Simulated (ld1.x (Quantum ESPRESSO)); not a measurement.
# How hard is this Lr (Z = 103) TM potential?

lawrencium, norm-conserving Troullier–Martins (Kleinman–Bylander form), made with ld1.x (Quantum ESPRESSO) 7.5 (PBE, scalar-relativistic). Core [Rn] 5f14, reference 6d1 7s2 7p0. Waves: 7p (bound, empty): rc 4.05 bohr; 6d (bound): rc 2.60 bohr; 7s (bound): rc 3.20 bohr. Local part: the s channel. Core correction: a·sin(br)/r model core inside 2.00 bohr.

The pseudo-atom Hamiltonian at the reference potential is diagonalised in spherical Bessel functions j_l(qr) that vanish at 20 bohr, with q² up to the cutoff. All-electron valence levels (Ry): 7p -0.0818, 6d -0.0955, 7s -0.3818.

Question: How do the lowest levels (Ry) of each channel move with the cutoff, and are there ghosts?

Answer:

| cutoff (Ry) | p #1 | p #2 | d #1 | d #2 | s #1 | s #2 | f #1 | Σ f·Δε (mRy) |
| --- | --- | --- | --- | --- | --- | --- | --- | --- |
| 8 | -0.0817 | 0.0437 | -0.0578 | 0.0546 | -0.3792 | -0.0122 | 0.0928 | 42.8 |
| 10 | -0.0817 | 0.0437 | -0.0784 | 0.0520 | -0.3806 | -0.0124 | 0.0928 | 19.4 |
| 12 | -0.0817 | 0.0437 | -0.0896 | 0.0508 | -0.3814 | -0.0125 | 0.0928 | 6.6 |
| 18 | -0.0817 | 0.0437 | -0.0954 | 0.0503 | -0.3816 | -0.0125 | 0.0928 | 0.4 |
| 21 | -0.0817 | 0.0437 | -0.0955 | 0.0503 | -0.3817 | -0.0125 | 0.0928 | 0.1 |
| 25 | -0.0817 | 0.0437 | -0.0955 | 0.0503 | -0.3818 | -0.0125 | 0.0928 | 0.0 |
| 400 | -0.0817 | 0.0437 | -0.0955 | 0.0503 | -0.3818 | -0.0125 | 0.0928 | 0.0 |

Result: no extra level below or beside the all-electron valence levels (p, d, s, f tested); 10 mRy is reached at 12 Ry and 1 mRy at 18 Ry.

The calculation behind this needed 2.1 s of wall time on one thread (processor not recorded).
